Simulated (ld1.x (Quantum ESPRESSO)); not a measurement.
## Cutoff test, mendelevium, TM

* Element: mendelevium
* Generator: ld1.x (Quantum ESPRESSO) 7.5
* Type: norm-conserving Troullier–Martins (Kleinman–Bylander form)
* Functional: PBE
* Relativity: scalar-relativistic
* Frozen core: [Rn]
* Valence charge: 15
* Reference configuration: 5f13 6d0 7s1.75 7p0.25
* Partial waves: 7s (bound): rc 2.50 bohr; 7p (bound): rc 3.90 bohr; 6d (bound, empty): rc 0.85 bohr; 5f (bound): rc 1.30 bohr
* Local potential: all-electron potential smoothed inside 0.90 bohr (lloc = -2)
* Core correction: Bessel-smoothed model core, default radius (core density twice the valence density)

The pseudo-atom Hamiltonian at the reference potential is diagonalised in spherical Bessel functions j_l(qr) that vanish at 20 bohr, with q² up to the cutoff. All-electron valence levels (Ry): 7s -0.3251, 7p -0.0776, 6d -0.0525, 5f -0.4353.

How do the lowest levels (Ry) of each channel move with the cutoff, and are there ghosts?

```tsv
cutoff (Ry)	s #1	s #2	s #3	s #4	p #1	p #2	p #3	d #1	d #2	d #3	f #1	f #2	Σ f·Δε (mRy)
8	-11.2419	-0.3192	-0.0173	0.0962	-3.5330	-0.0775	0.0374	-0.4733	0.0266	0.1225	0.0805	0.1986	6715.4
15	-18.9827	-0.3247	-0.0176	0.0959	-9.4671	-0.0775	0.0374	-1.8201	0.0189	0.1025	0.0805	0.1984	6705.5
21	-22.7642	-0.3248	-0.0182	0.0933	-12.6645	-0.0775	0.0374	-3.4495	0.0143	0.0920	0.0805	0.1983	6705.3
35	-26.2013	-2.3225	-0.3249	-0.0176	-17.7305	-0.0775	0.0371	-6.1809	0.0052	0.0764	0.0805	0.1981	6704.8
50	-27.5057	-4.2932	-0.3250	-0.0177	-19.5536	-0.3813	-0.0775	-8.0885	-0.0089	0.0620	0.0805	0.1976	6704.3
60	-27.6908	-4.9652	-0.3251	-0.0177	-20.0194	-0.6870	-0.0775	-8.6231	-0.0172	0.0568	0.0804	0.1965	6703.6
90	-27.7839	-5.6832	-0.3251	-0.0178	-20.3543	-1.1130	-0.0775	-9.1472	-0.0319	0.0504	-0.1742	0.0807	3394.0
120	-27.7850	-5.7446	-0.3251	-0.0178	-20.3640	-1.1718	-0.0775	-9.1884	-0.0344	0.0496	-0.4007	0.0806	449.5
180	-27.7880	-5.7469	-0.3251	-0.0178	-20.3659	-1.1737	-0.0775	-9.1896	-0.0345	0.0495	-0.4350	0.0806	2.5
230	-27.7881	-5.7478	-0.3251	-0.0178	-20.3662	-1.1742	-0.0775	-9.1897	-0.0345	0.0495	-0.4351	0.0806	1.3
350	-27.7882	-5.7479	-0.3251	-0.0178	-20.3662	-1.1743	-0.0775	-9.1898	-0.0345	0.0495	-0.4352	0.0806	0.0
400	-27.7882	-5.7479	-0.3251	-0.0178	-20.3662	-1.1743	-0.0775	-9.1904	-0.0345	0.0495	-0.4352	0.0806	0.0
```

Result: ghost states, extra bound levels that the all-electron valence spectrum of the same l lacks: s at -378.1 eV, p at -277.1 eV, d at -125.0 eV, s at -78.2 eV, p at -16.0 eV (a true bound ghost makes a file unfit for plane-wave use); 10 mRy is reached at 180 Ry and 1 mRy at 260 Ry.

1 of 7 tests not solved or not reliable.

Timing: the calculation behind this took 2.4 s on one thread (processor not recorded).
